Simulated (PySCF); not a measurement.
Compound: (H2In-mu-SMe)2, C2H10In2S2.
Structure used (PBE0-D3(BJ)/def2-SVP), in Å, numbered top down from 1:
```xyz
16
C2H10In2S2 angstrom
In     1.416   -1.098    0.200
H      1.351   -1.998    1.667
H      2.544   -1.025   -1.099
S     -0.977   -1.391   -0.790
C     -1.822   -2.267    0.570
In    -1.426    1.089   -0.141
H     -2.507    0.973    1.194
H     -1.409    2.035   -1.581
S      0.993    1.404    0.777
C      1.821    2.265   -0.606
H     -2.907   -2.155    0.442
H     -1.531   -1.877    1.554
H     -1.563   -3.332    0.511
H      1.120    2.455   -1.429
H      2.661    1.662   -0.977
H      2.202    3.223   -0.227
```

Level of theory: PySCF, TDDFT PBE0/def2-SVPD, vertical, gas phase, core orbitals frozen in the response, def2 core potentials past Kr. Spin–orbit coupling is left out.

Transition dipole moments from the ground state, in atomic units and in the frame of the coordinates above (overall signs are arbitrary), for the states with f of 0.002 or more among the lowest 10:

```json
{"state": "S4", "E (eV)": "6.006", "μx": "-0.269", "μy": "-0.434", "μz": "-0.211"}
{"state": "S6", "E (eV)": "6.192", "μx": "0.170", "μy": "0.527", "μz": "0.458"}
{"state": "S7", "E (eV)": "6.241", "μx": "0.786", "μy": "-0.348", "μz": "0.204"}
{"state": "S8", "E (eV)": "6.272", "μx": "-0.168", "μy": "0.323", "μz": "0.059"}
{"state": "S9", "E (eV)": "6.340", "μx": "0.309", "μy": "-0.209", "μz": "0.065"}
{"state": "S10", "E (eV)": "6.366", "μx": "-0.307", "μy": "0.167", "μz": "-0.050"}
```

Problem. What oscillator strength does each state have?

Solution. f = (2/3) ΔE |μ|² with ΔE in hartree (27.2114 eV).

```csv
state,|μ|² (au),|μ| (D),f
S4,0.306,1.41,0.045
S6,0.517,1.83,0.078
S7,0.780,2.25,0.119
S8,0.136,0.94,0.021
S9,0.144,0.96,0.022
S10,0.125,0.90,0.019
```

Problem. Which bond between heavy atoms lies closest to the direction of the S7 transition dipole?

Solution. In1–S4 and In6–S9, at 31° from it; next In1–S9 and S4–In6 at 62°.

Problem. What angle do the transition dipoles of S6 and S9 make?

Solution. |cos θ| = |μa·μb| / (|μa| |μb|) = 0.10, so θ ≈ 84° (taken between 0 and 90°, since the signs are arbitrary).

Problem. How is the summed strength of these states shared among x, y and z?

Solution. (2/3) Σ ΔE μα² gives 0.143 for x, 0.116 for y and 0.046 for z, 0.305 in all.

Problem. What peak molar absorption coefficient would the strongest computed level give as a lone Gaussian band 0.5 eV wide at half height?

Solution. ε(max) = 2.175×10⁸ f / FWHM, with the width in cm⁻¹. S7: 2.175×10⁸ × 0.1193 / 4033 ≈ 6400 L mol⁻¹ cm⁻¹.

All these states lie below the vertical ionisation energy of 8.81 eV (ΔSCF).

One conformer stands for the species.

Timing: the TDDFT PBE0/def2-SVPD run behind this (16 atoms in its input) needed 9.3 min of wall time on one thread of AMD EPYC, with a peak memory of 1.2 GiB. The host was shared, so the time is rough.
